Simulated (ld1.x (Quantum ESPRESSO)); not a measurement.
Scattering properties, TM semilocal potential for thorium

thorium (Th), norm-conserving Troullier–Martins (semilocal form), made with ld1.x (Quantum ESPRESSO) 7.5 (PBE, scalar-relativistic). Core [Xe] 4f14 5d10 6s2, reference 5f0 6p6 6d2 7s2 7p0. Waves: 7s (bound): rc 2.75 bohr; 6p (bound): rc 2.95 bohr; 6d (bound): rc 3.70 bohr; 5f (bound, empty): rc 2.05 bohr. Local part: the f channel. Core correction: Bessel-smoothed model core inside 1.35 bohr.

The phase is arctan(r·u′/u) with u = r·R(r), unwrapped; energies in Ry, scanned from -4 to 5 Ry. A pole is an energy at which the radial function vanishes at the test radius. The pseudo phase is shifted by a multiple of π to meet the all-electron one at the reference energy, and phase errors are pseudo minus all-electron; the curves can meet again beyond the range given. Levels narrower than the energy grid can be missing from the lists of poles. n/a: not evaluated, since a narrow level or a reset projector energy made the automatic matching unsafe.

For each channel, where are the poles, and over which energies does the pseudopotential scatter like the atom?

```json
{"channel": "s", "radius (bohr)": "3.98", "reference energy (Ry)": "-0.32", "poles, all-electron": "0.59, 4.79", "poles, pseudo": "0.26, 1.10", "unbroken range about the reference energy with phases within 0.05 rad": "n/a", "phase error 1 Ry above the reference energy (rad)": "n/a"}
{"channel": "p", "radius (bohr)": "3.98", "reference energy (Ry)": "-1.71", "poles, all-electron": "-1.68, 1.58", "poles, pseudo": "-1.68, 1.24, 4.85", "unbroken range about the reference energy with phases within 0.05 rad": "below -0.3", "phase error 1 Ry above the reference energy (rad)": "-0.009"}
{"channel": "d", "radius (bohr)": "3.98", "reference energy (Ry)": "-0.23", "poles, all-electron": "0.10, 3.22", "poles, pseudo": "0.09, 2.99", "unbroken range about the reference energy with phases within 0.05 rad": "below 1.1", "phase error 1 Ry above the reference energy (rad)": "-0.013"}
{"channel": "f", "radius (bohr)": "3.98", "reference energy (Ry)": "-0.28", "poles, all-electron": "-0.24, 2.08", "poles, pseudo": "-0.24, 2.14", "unbroken range about the reference energy with phases within 0.05 rad": "below 0.8", "phase error 1 Ry above the reference energy (rad)": "+0.032"}
```

Phases in the p channel:

| E (Ry) | all-electron | pseudo |
| --- | --- | --- |
| -4.00 | 1.436 | 1.436 |
| -3.52 | 1.426 | 1.426 |
| -3.04 | 1.412 | 1.411 |
| -2.56 | 1.391 | 1.391 |
| -2.08 | 1.348 | 1.348 |
| -1.60 | -1.694 | -1.695 |
| -1.12 | -1.812 | -1.815 |
| -0.64 | -1.919 | -1.930 |
| -0.16 | -2.237 | -2.330 |
| 0.32 | -3.829 | -4.114 |
| 0.80 | -4.502 | -4.586 |
| 1.28 | -4.659 | -4.721 |
| 1.76 | -4.739 | -4.814 |
| 2.24 | -4.805 | -4.949 |
| 2.72 | -4.893 | -5.543 |
| 3.20 | -5.104 | -7.436 |
| 3.68 | -6.501 | -7.704 |
| 4.16 | -7.544 | -7.789 |
| 4.64 | -7.712 | -7.837 |

The calculation behind this needed 3.5 s of wall time on one thread (processor not recorded).
